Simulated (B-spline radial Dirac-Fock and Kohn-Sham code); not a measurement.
EELS cross sections of the Pt N3 edge

System: the Pt atom, configuration [Xe] 4f14 5d9 6s1. Method: the first Born approximation with generalised oscillator strengths from a Dirac-Hartree-Slater potential (longitudinal and transverse terms; continuum final states only, so no white lines or fine structure). Computed with a radial finite-basis atomic code. The edge is taken at 519.4 eV (tabulated value).

The run's input, task.json:

```json
{"items": [{
  "Z": 78,
  "q": 0,
  "cfg": [[1, 0, 2], [2, 0, 2], [2, 1, 6], [3, 0, 2], [3, 1, 6], [3, 2, 10], [4, 0, 2], [4, 1, 6], [4, 2, 10], [4, 3, 14], [5, 0, 2], [5, 1, 6], [5, 2, 9], [6, 0, 1]],
  "A": 195,
  "rrms": 5.427,
  "do": "eels",
  "beams": [[60, 5], [60, 20], [60, 50], [80, 5], [80, 10], [80, 100], [100, 50], [120, 5], [120, 10], [200, 5], [200, 10], [200, 100], [300, 5], [300, 20]],
  "edges": {"N3": 519.4}
}]}
```

Run with: `python xray2_run.py task.json out`

Edge shape dσ/dE in barn per eV:

```
E − edge (eV)  80 kV, 5 mrad  80 kV, 10 mrad  120 kV, 10 mrad
            1           3.92            7.78             7.57
            3           4.02            7.98             7.77
            6           4.10            8.13             7.91
           10           4.13            8.21             8.00
           15           4.14            8.24             8.03
           20           4.11            8.21             8.01
           30           3.99            8.01             7.84
           40           3.80            7.69             7.55
           50           3.60            7.35             7.24
           65           3.32            6.86             6.79
           80           3.07            6.44             6.40
          100           2.79            5.94             5.94
          125           2.48            5.37             5.42
          150           2.20            4.86             4.95
          200           1.75            4.00             4.13
          250           1.40            3.31             3.47
          300           1.13            2.75             2.93
```

For the first setting the maximum lies 15 eV above the edge. The intensity 300 eV above the edge is 27 % of the maximum.
